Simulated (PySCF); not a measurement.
CHN, charge -1, doublet, at a GFN2-xTB geometry (a state made from the parent by changing its charge; the spin is typed, not shown lowest); M062X/6-31+G*, IEF-PCM(chloroform) run with PySCF.

Here is a job for PySCF.
```python
from pyscf import gto, scf, dft, solvent

mol = gto.M(
    atom='''
C    -0.46891078    0.31035098   -0.08089819
N     0.61948968   -0.22459892    0.07286548
H    -1.52296309   -0.28991338   -0.02466928
''',
    basis='6-31+g*',
    charge=-1,
    spin=1,
    verbose=3,
)

mf = dft.UKS(mol)
mf.xc = 'm062x'
mf = mf.PCM()
mf.with_solvent.method = 'IEF-PCM'
mf.with_solvent.eps = 4.7113
mf.with_solvent.vdw_scale = 1.0
mf.kernel()
mf.analyze()
```

What the program printed (banner, timings and long lists left out):

```
WARN: PCM is an experimental feature. It is still in testing.
Features and APIs may be changed in the future.

converged SCF energy = -93.4292475666388  <S^2> = 0.75564019  2S+1 = 2.0056323
**** MO energy ****
                             alpha | beta                alpha | beta
MO #1   energy= -14.6696685412529  | -14.6633994865261  occ= 1 | 1
MO #2   energy= -10.4876259014624  | -10.4845217962632  occ= 1 | 1
MO #3   energy= -0.901432794968031 | -0.879555480284403 occ= 1 | 1
MO #4   energy= -0.520272925760975 | -0.488495335192263 occ= 1 | 1
MO #5   energy= -0.379546842979679 | -0.346716336092961 occ= 1 | 1
MO #6   energy= -0.323656310371026 | -0.301525463865332 occ= 1 | 1
MO #7   energy= -0.314757602779619 | -0.278190609831552 occ= 1 | 1
MO #8   energy= -0.122729931834183 | 0.0572222464260217 occ= 1 | 0
MO #9   energy= 0.0856284113118995 | 0.077837216091095  occ= 0 | 0
MO #10  energy= 0.0979320110027757 | 0.0906691966694213 occ= 0 | 0
MO #11  energy= 0.112833517703617  | 0.0955949128702143 occ= 0 | 0
MO #12  energy= 0.140151301829847  | 0.126903737221995  occ= 0 | 0
MO #13  energy= 0.158830655878392  | 0.160735793517277  occ= 0 | 0
MO #14  energy= 0.205263194397972  | 0.197024201443809  occ= 0 | 0
MO #15  energy= 0.238220466216817  | 0.232974851012122  occ= 0 | 0
MO #16  energy= 0.252607163849437  | 0.25291816241082   occ= 0 | 0

To work with the spin densities directly, `use mulliken_meta_spin()` only printing them here.

 ** Mulliken spin pop alpha/beta on meta-lowdin orthogonal AOs **
 ** Mulliken Spin Density (per atom)  **
spin density of  0 C =      0.30987
spin density of  1 N =      0.49707
spin density of  2 H =      0.19307
 ** Mulliken pop alpha/beta on meta-lowdin orthogonal AOs **
 ** Mulliken atomic charges   ( Nelec_alpha | Nelec_beta ) **
charge of  0C =     -0.41263  (     3.36125      3.05138 )
charge of  1N =     -0.60311  (     4.05009      3.55302 )
charge of  2H =      0.01574  (     0.58866      0.39560 )

WARN: System has nonzero charge -1; the dipole moment is origin-dependent.
Location of origin: [0. 0. 0.]

Dipole moment(X, Y, Z, Debye): -1.70709, -0.85642,  0.07003
```
